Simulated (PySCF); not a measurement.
## Radial density of Np (neptunium, neutral)

B97-3, [Rn] 5f3 6d2 7s2, one real determinant (an excited configuration). Computed with PySCF 2.14 in cc-pVDZ-X2C, with the spin-free X2C one-electron Hamiltonian (Gaussian nucleus).

```
r (bohr)  4πr²ρ (e/bohr)  4πr²(ρα − ρβ)
  0.0110           132.3         0.0000
  0.0184           118.6         0.0001
  0.0310           165.9         0.0034
  0.0521           169.6         0.0199
  0.0877           153.6         0.0801
   0.147           151.5         0.3285
   0.248           119.7         0.6781
   0.417           74.59         0.0074
   0.702           38.53         1.7278
    1.18           15.11         2.5308
    1.99           5.855         1.5310
    3.34           1.409         0.5732
    5.62          0.2974         0.0449
    9.45        0.004043        -0.0014
```

Densities and radii are taken from the X2C orbitals without a picture-change correction, which distorts them close to the nucleus.

⟨L²⟩ = 46.01 against 90 for a pure M term, so this real determinant mixes terms. Spin-orbit coupling, absent here, splits the open shell strongly.
